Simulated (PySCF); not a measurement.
The aim was a calculation of H$_{5}$Si$_{2}$, doublet, at the geometry of the source list with SVWN5/def2-SV(P) run with PySCF.

Here is a job for PySCF.
```python
from pyscf import gto, scf, dft

mol = gto.M(
    atom='''
Si
Si 1 2.272195
H  1 1.469417 2 119.944915
H  1 1.463813 3 105.448872 2 141.144490
H  2 1.470467 1 109.831289 4 89.380077
H  2 1.466604 5 107.433701 1 -119.302199
H  2 1.469395 6 106.093838 5 112.728598
''',
    basis='def2-sv(p)',
    spin=1,
    verbose=4,
)

mf = dft.UKS(mol)
mf.xc = 'lda,vwn'
mf.disp = 'd3-bj'
mf.kernel()
```

It wrote (shortened):

```
number of NR cGTOs = 46
basis = def2-sv(p)
ecp = {}

******** <class 'pyscf.dft.uks.UKS'> ********
method = UKS
initial guess = minao
damping factor = 0
level_shift factor = 0
DIIS = <class 'pyscf.scf.diis.CDIIS'>
diis_start_cycle = 1
diis_space = 8
diis_damp = 0
SCF conv_tol = 1e-09
SCF conv_tol_grad = None
SCF max_cycles = 50
direct_scf = True
direct_scf_tol = 1e-13
number electrons alpha = 17  beta = 16
XC library pyscf.dft.libxc version 7.1.2
    S. Lehtola, C. Steigemann, M. J. T. Oliveira, and M. A. L. Marques,  SoftwareX 7, 1–5 (2018)
XC functionals = lda,vwn
    P. A. M. Dirac,  Math. Proc. Cambridge Philos. Soc. 26, 376 (1930)
    F. Bloch,  Z. Phys. 57, 545 (1929)
    S. H. Vosko, L. Wilk, and M. Nusair,  Can. J. Phys. 58, 1200 (1980)
radial grids:
    Treutler-Ahlrichs [JCP 102, 346 (1995); DOI:10.1063/1.469408] (M4) radial grids

becke partition: Becke, JCP 88, 2547 (1988); DOI:10.1063/1.454033
pruning grids: <function nwchem_prune>
grids dens level: 3
symmetrized grids: False
atomic radii adjust function: <function treutler_atomic_radii_adjust>
small_rho_cutoff = 0
Set gradient conv threshold to 3.16228e-05
tot grids = 87400
Traceback (most recent call last):
  File "input.py", line 21, in <module>
    mf.kernel()
  File "<string>", line 2, in kernel
  File "site-packages/pyscf/scf/hf.py", line 2099, in scf
  File "site-packages/pyscf/scf/hf.py", line 133, in kernel
  File "site-packages/pyscf/scf/hf.py", line 311, in energy_tot
  File "site-packages/pyscf/scf/dispersion.py", line 256, in check_disp
ValueError: Unknown dispersion version d3-bj.
```

Question: Find the mistake and give the fix.

Answer: The dispersion key is misspelt. The program stops before any SCF cycle: `ValueError: Unknown dispersion version d3-bj.`. PySCF spells it d3bj, but the aim, plain SVWN5, has no dispersion correction. Mend: drop the line, as the mended run does.
```diff
 mf.xc = 'lda,vwn'
-mf.disp = 'd3-bj'
 mf.kernel()
```
The mended run converges to -579.35509 Eh.
